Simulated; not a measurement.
Reaction (redistribution): `[CH3][Al]([OH])[SiH3]` + `C[O][SbH][F]` → `C[O][Al]([CH3])[OH]` + `[F][SbH][SiH3]`

Gas-phase electronic energies from the program, PBE0-D4/def2-TZVP geometries. CBS: MP2 limit from def2 TZ/QZ plus the TZ coupled-cluster correction, frozen cores. DFT in def2-TZVPP. B3LYP here is the variant with VWN-RPA as its local correlation; programs differ in this. HSE06 is defined as in plane-wave codes. def2 core potentials past Kr. For Sb outer-core shells are correlated without core-valence functions, which leaves a few kJ/mol of doubt a bond. One conformer a species, not always the lowest.

```csv
level,ΔE (kJ/mol),difference from CCSD(T)/CBS
PBE0-D4,-115.7,0.9
B3LYP-D4,-119.8,-3.2
r2SCAN0-D4,-125.3,-8.7
HSE06-D4,-115.8,0.8
CAM-B3LYP-D4,-121.2,-4.6
B2PLYP,-120.1,-3.5
PBE-QIDH,-121.4,-4.8
revPBE,-104.8,11.8
BLYP,-112.2,4.4
r2SCAN0,-125.4,-8.8
HSE06,-115.8,0.8
BHLYP,-128.4,-11.8
LC-ωPBE,-116.3,0.3
RPA@PBE/def2-TZVPP,-110.6,6.0
CCSD(T)/def2-SVP,-129.2,-12.6
HF/def2-TZVPP,-133.2,-16.6
CCSD(T)/CBS,-116.6,0
```

Task: What do rigid-rotor, harmonic-oscillator terms from PBE0-D4/def2-TZVP frequencies (298.15 K, 1 bar) make of the CCSD(T)/CBS value? (An estimate is asked.)

Result: Computed: ΔZPE = +1.4 kJ/mol, ΔH = -115.0 kJ/mol, ΔS = 2 J/(mol·K), ΔG = -115.5 kJ/mol. Modes under 50 cm⁻¹ make the entropy rough.

Largest T1 diagnostic among the species: 0.015.

At CCSD(T), def2-SVP lies −12.6 kJ/mol from the extrapolated value and def2-TZVPP −0.2 kJ/mol. Leaving LDA and LC-ωPBE aside and taking each functional with its dispersion term where it has one, the values, not all of them listed here, spread over 25.3 kJ/mol, from BHLYP-D4 to revPBE-D4. LDA lies −5.1 kJ/mol from PBE without D4.

CCSD(T)/CBS has its own doubt, a few kJ/mol and more with outer-core shells, so smaller differences from it don't rank the levels.

Wall times of runs on species here (7 to 12 atoms): revPBE-D4/def2-TZVPP single point (4 runs), 1.1 to 2 s each; BHLYP-D4/def2-TZVPP single point (4 runs), 1.6 to 3.7 s each; B3LYP-D4/def2-TZVPP single point (4 runs), 2.3 to 6.5 s each; CCSD(T)/def2-TZVPP single point (4 runs), 39 s to 4.5 min each. They ran on 2 to 4 threads of Arm Neoverse V2 or Intel Xeon Platinum 8488C (where recorded). Some hosts were shared, so the times are rough. The program was a development build.
